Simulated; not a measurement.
The gradient vanishes at this geometry of S(SiH3)2 (point group Cs).

```xyz
9

S     -0.0108     0.0000    -1.4551
Si     1.6228     0.0000    -0.0653
H      1.0902     0.0000     1.3141
H      2.4489    -1.2038    -0.2777
H      2.4489     1.2038    -0.2777
Si    -1.6156     0.0000    -0.0379
H     -2.8556     0.0000    -0.8368
H     -1.5643    -1.2019     0.8183
H     -1.5643     1.2019     0.8183
```
Charge 0, spin multiplicity 1.

Question: Minimum or saddle, according to frozen-core MP2/def2-TZVP, restricted as run?

Answer: First-order saddle, 81i cm⁻¹. Vibrational wavenumbers (cm⁻¹): 81i, 145, 146, 499, 526, 633, 645, 647, 689, 938, 966, 971, 976, 987, 993, 2285, 2297, 2301, 2306, 2310, 2314. The lowest imaginary mode moves mainly H4, H5, H3. Stepping along it and relaxing lowers the energy by 0.47 kcal/mol: the bonds are kept, in a shape that is bent, 98° (that point against this one: another conformation, H–Si–S–Si torsions 50/70/71/170° against 0/61/120/180°), and the point group is then C2 (minimum).
